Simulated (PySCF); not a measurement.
Computed with PySCF 2.14.0, delta-SCF UKS SCAN, pcX-2 on the ionised atom, pcseg-1 elsewhere, spin-free X2C. Geometries: PBE0-D3(BJ)/def2-SVP; isolated species, one conformer each. Values against the vacuum level. The 2p values aren't plain energy differences: one relaxed spin-free 2p hole is combined with a matrix within the shell (ground-state 2p orbital-energy differences and spin–orbit coupling). 2p3/2, the mean of its two sublevels, lies a third of the splitting below the shell's mean and 2p1/2 two thirds above it; the statistical areas are 2:1.

**Question.** Order these sites by rising C 1s binding energy.
A. C1 in `[CH3:1][C:2](=[O:3])[SiH2:4][NH2:5]`
B. C6 in `[CH3:1][N:2]([CH3:3])[Si@H:4]1[CH2:5][CH2:6][CH2:7][SiH2:8]1`
C. C5 in `[CH2:1]=[CH:2][CH2:3][C@H:4]1[CH2:5][BH:6][CH2:7][CH2:8]1`
D. C3 in `[CH3:1][CH2:2][CH2:3][N:4]1[SiH2:5][CH2:6][CH2:7][SiH2:8]1`

**Answer.** C (289.82 eV), B (290.48 eV), A (290.87 eV), D (291.29 eV).

From the lowest up, the atoms are bonded to: C, 2 H and B (289.82); 2 C and 2 H (290.48); C and 3 H (290.87); N, C and 2 H (291.29).

**Question.** Order these sites by rising Si 1s binding energy.
A. Silicon in `CCCN1[SiH2]CC[SiH2]1`
B. Si8 in `[CH3:1][N:2]([CH3:3])[Si@H:4]1[CH2:5][CH2:6][CH2:7][SiH2:8]1`
C. Silicon in `CC(=O)[SiH2]N`

**Answer.** B (1845.48 eV), A (1846.25 eV), C (1846.78 eV).

The highest is bonded to N, C and 2 H, the lowest to C, 2 H and Si; the range is 1.30 eV.

**Question.** Order these sites by rising Si 2p3/2 binding energy.
A. Si8 in `[CH3:1][N:2]([CH3:3])[Si@H:4]1[CH2:5][CH2:6][CH2:7][SiH2:8]1`
B. Silicon in `CCCN1[SiH2]CC[SiH2]1`
C. Silicon in `C(C)(=O)[SiH2]N`

**Answer.** A (105.80 eV), B (106.39 eV), C (106.96 eV).

The highest is bonded to N, C and 2 H, the lowest to C, 2 H and Si; the range is 1.16 eV.

Timing: 4 timed runs behind this (inputs of 12 to 23 atoms) took 37 s to 4 min of wall time each, on one thread of Arm Neoverse V1 or Arm Neoverse V2. The hosts were shared with other jobs, which can slow a run.
